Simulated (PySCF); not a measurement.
Precursor series Mo NH2-CH3. Isolated molecules, 0 K electronic values unless said otherwise. One relaxed conformer stands for each flexible species; it need not be the lowest. In the def2 sets, heavy atoms carry core potentials. All members: neutral, multiplicity 1. Level: TPSSh-D3(BJ)/def2-TZVP // BP86-D3(BJ)/def2-SVP (PySCF), beside PBE-D3(BJ)/def2-TZVP // BP86-D3(BJ)/def2-SVP (PySCF) at the same geometries.  Orbital energies are measured against the vacuum level.

| species | LUMO, PBE (eV) | LUMO, TPSSh-D3(BJ) (eV) |
|---|---|---|
| [Mo(NH2)2(CH3)4] | -3.36 | -2.95 |
| [Mo(NH2)3(CH3)3] | -3.18 | -2.78 |
| [Mo(CH3)6] | -3.04 | -2.60 |
| [Mo(NH2)4(CH3)2] | -2.72 | -2.36 |
| [Mo(NH2)5(CH3)] | -2.46 | withheld |
| [Mo(NH2)6] | -2.45 | -2.18 |

### Question
Fit y = a + b·x, y being the LUMO at the first level, to the 5 complete rows by least squares, with x = the PBE value in eV. Give a, b and the rms residual, and predict the withheld value.

### Answer
Means of the 5 rows: x̄ = -2.95, ȳ = -2.574 eV. Σ(x − x̄)² = 0.532 and Σ(x − x̄)(y − ȳ) = 0.4501, so b = 0.846 and a = ȳ − b·x̄ = -0.078 eV. The rms residual is 0.031 eV. At x = -2.46 the line gives -2.16 eV. The run for [Mo(NH2)5(CH3)] gave -2.12 eV, so the line is off by 0.04 eV, within twice the rms residual.

Codes: PySCF.
